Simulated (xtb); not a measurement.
C₄H₄N (SMILES C1=C[N]C=C1), doublet, geometry from GFN2-xTB, atoms displaced at random by about 0.06 Å a coordinate; GFN2-xTB in xtb.

Starting point, a job that works:

The xtb input:
```
$ xtb mol.xyz --gfn 2 --chrg 0 --uhf 1 --opt --json

# file mol.xyz
9

C      0.35322923     1.18918780     0.32612031
C      1.13496821     0.13282983    -0.19184661
N      0.44998113    -1.01290374    -0.51604919
C     -0.83406329    -0.83616176    -0.20539660
C     -0.96883088     0.55370865     0.22802880
H      0.62810486     2.07597006     0.64600473
H      2.11381904     0.12968641    -0.28520718
H     -1.60004674    -1.63787947    -0.20046400
H     -1.87191162     0.99255368     0.53555699
```

It converges to -13.43196 Eh.

Edit:
```diff
-$ xtb mol.xyz --gfn 2 --chrg 0 --uhf 1 --opt --json
+$ xtb mol.xyz --gfn 2 --chrg 0 --uhf 1 --opt --solvent --json
```

What does the program do after this edit?

An option is misspelt. The program ignores the option; the run is otherwise unchanged.

Edit:
```diff
-$ xtb mol.xyz --gfn 2 --chrg 0 --uhf 1 --opt --json
+$ xtb mol.xyz --gfn 3 --chrg 0 --uhf 1 --opt --json
```

What does the program do after this edit?

--gfn 3 names no method. The program accepts it and gives the same energy as the correct input, -13.43196 Eh, so here the slip does no harm.

Edit:
```diff
-$ xtb mol.xyz --gfn 2 --chrg 0 --uhf 1 --opt --json
+$ xtb mol.xyz --gfn 2 --chrg 0 --uhf 1 --opt --iterations 3 --json
```

What does the program do after this edit?

--iterations 3 is too few SCF cycles. The run doesn't converge: `-1- scf: Self consistent charge iterator did not converge`.
